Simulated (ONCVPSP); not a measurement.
**Debugging a pseudopotential input (Th, ONCVPSP 4.0.1)**

Command:

```bash
oncvpsp.x < Th.dat > Th.out
```

Input:

```
# ATOM AND REFERENCE CONFIGURATION
# atsym  z   nc   nv     iexc    psfile
  Th 90.00   13    4        4      upf
#
#   n    l    f
    1    0    2.00
    2    0    2.00
    2    1    6.00
    3    0    2.00
    3    1    6.00
    3    2   10.00
    4    0    2.00
    4    1    6.00
    4    2   10.00
    4    3   14.00
    5    0    2.00
    5    1    6.00
    5    2   10.00
    6    0    2.00
    6    1    6.00
    6    2    2.00
    7    0    1.00
#
# PSEUDOPOTENTIAL AND OPTIMIZATION
# lmax
    3
#
#   l,   rc,      ep,       ncon, nbas, qcut
    0    2.70    0.00    4    8    4.80
    1    1.75    0.00    4    8    5.10
    2    2.95    0.00    3    6    3.00
    3    2.65    0.22    4    9    4.10
#
# LOCAL POTENTIAL
# lloc, lpopt,  rc(5),   dvloc0
    4    0    1.45    0.00
#
# VANDERBILT-KLEINMAN-BYLANDER PROJECTORs
# l, nproj, debl
    0    2    2.90
    1    2    0.40
    2    2    2.50
    3    1    0.80
#
# MODEL CORE CHARGE
# icmod, fcfact, rcfact
    0    0.00    0.00
#
# LOG DERIVATIVE ANALYSIS
# epsh1, epsh2, depsh
   -3.00    5.00    0.02
#
# OUTPUT GRID
# rlmax, drl
    6.00    0.01
#
# TEST CONFIGURATIONS
# ncnf
    4
# nvcnf
#   n    l    f
    4
    6    0    2.00
    6    1    6.00
    6    2    2.00
    7    0    2.00
#
    4
    6    0    2.00
    6    1    6.00
    6    2    2.00
    7    0    0.00
#
    4
    6    0    2.00
    6    1    6.00
    6    2    1.00
    7    0    0.00
#
    5
    6    0    2.00
    6    1    6.00
    6    2    1.00
    7    0    2.00
    7    1    1.00
#
```

This is an input that runs to its end, with one change: lpopt set to 0. The unchanged file is no sound one. Note: ghosts flagged at negative energy: s at -5.4 eV; GHOST(+) flagged for p at 86.0 eV. A true bound ghost makes a file unfit for plane-wave use.

Q: How does the run end?

A: The program refuses the input: "test_data: must have 1 <= lpopt <= 5".

```
ONCVPSP  (Optimized Norm-Conservinng Vanderbilt PSeudopotential)
scalar-relativistic version 4.0.1

test_data: must have 1 <= lpopt <= 5
ERROR: test_data found   1 ERROR; stopping
```
